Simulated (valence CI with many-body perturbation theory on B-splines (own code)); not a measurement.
Lv⁹⁵⁺: one-electron terms

Level of theory: configuration interaction combined with many-body perturbation theory (CI+MBPT): three valence electrons over a frozen Dirac-Fock core [Ar], radial functions for each j: 9 s, 9 p, 10 d, 8 f, 5 g, 3 h, 1 i, with the one-electron correlation potential Σ1 (screened to all orders), the two-electron term Σ2, the three-electron term Σ3, Breit, model QED; selected single and double excitations, second order for the rest (own B-spline code, finite nucleus).

The last digits are not significant, and no measured levels were compared; by estimate large intervals hold to a few tenths of a per cent, small ones and those within an open d or f shell to about a per cent. The list stops below the first excitations out of the core. Only levels of the ground parity were solved; by the run's estimate the other parity begins above the list, which can be wrong where configurations are misplaced. The start configuration was taken from a lighter ion of the sequence.

These are the spectroscopic orbitals of the CI (the correlating ones are not listed), shaped by the core and the other valence electrons. h is the expectation value of the core's Dirac-Fock operator, without the valence repulsion; Σ1 is computed up to l = 3 at one energy for each symmetry, that of its lowest orbital but kept below the first core excitation, so for empty shells it is not the orbital's own correlation shift; Breit and QED include the response of the core.

```csv
Orbital,h (hartree),Σ1 (cm⁻¹),Breit (cm⁻¹),QED (cm⁻¹),⟨r⟩ (bohr)
4s1/2,-391.41,-11563,116302,82766,0.1888
5s1/2,-237.75,-4208,53295,39637,0.3117
6s1/2,-159.44,-2073,28371,21843,0.4659
4p1/2,-385.2,-13882,184080,23021,0.1819
5p1/2,-234.71,-5165,86438,11057,0.3059
6p1/2,-157.74,-2592,45264,6105,0.4612
4p3/2,-333.66,-9845,68428,22182,0.2125
5p3/2,-209.56,-3955,34069,11209,0.3443
6p3/2,-143.65,-2043,23493,6388,0.5077
3d3/2,-593.88,-26183,172915,-5073,0.09315
4d3/2,-325.52,-13260,67355,-367,0.1967
5d3/2,-205.62,-5321,33731,76.0,0.3306
3d5/2,-570.97,-17070,92928,4566,0.09896
4d5/2,-316.25,-11015,37401,3058,0.2038
5d5/2,-200.93,-4262,18765,1754,0.3394
4f5/2,-309.71,-30597,14822,-2645,0.1770
5f5/2,-197.89,-11576,6665,-1248,0.3141
4f7/2,-306.06,-19204,4551,-435,0.1805
5f7/2,-195.96,-7441,2399,-123,0.3182
5g7/2,-194.29,,1454,-490,0.2804
5g9/2,-193.28,,224,103,0.2828
```

Among the shells of the start configuration 3d3, Σ1 is largest in size for 3d3/2, where it is 0.020 % of h.

Lowest root of each symmetry, sizes in configuration state functions:

```json
{"J": "3/2", "Parity": "even", "Roots": "2", "Reference": "71", "Variational": "4954", "Second order": "2608", "Change by selected CI (cm⁻¹)": "-9923", "Change by second order (cm⁻¹)": "-1"}
```

The run behind this took 20 s of wall time on one thread of Arm Neoverse V1. The host was shared, so the time is rough.
